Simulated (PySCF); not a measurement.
Isomers of C3H4O. All species are isolated molecules in the gas phase. One relaxed conformer stands for each flexible species; it need not be the lowest. Strings in code marks are SMILES.

The four lowest singlet excitations (Tamm–Dancoff). These are M06-2X/def2-TZVP (PySCF) values and carry that method's errors. Excitations are Tamm–Dancoff values on a coarser integration grid. The basis has no diffuse functions, so Rydberg states are missing or too high.

```tsv
state	energy (eV)	wavelength (nm)	oscillator strength
S1	7.24	171	0.000
S2	7.86	158	0.444
S3	8.02	155	0.027
S4	8.13	153	0.007
```

### Question
Identify which member gives these states.
(A) `OC1C=C1` (H–O–C–C torsion 97°)
(B) `C#COC`
(C) `C=C1CO1`
(D) `O=C1CC1`

### Answer
C, `C=C1CO1`
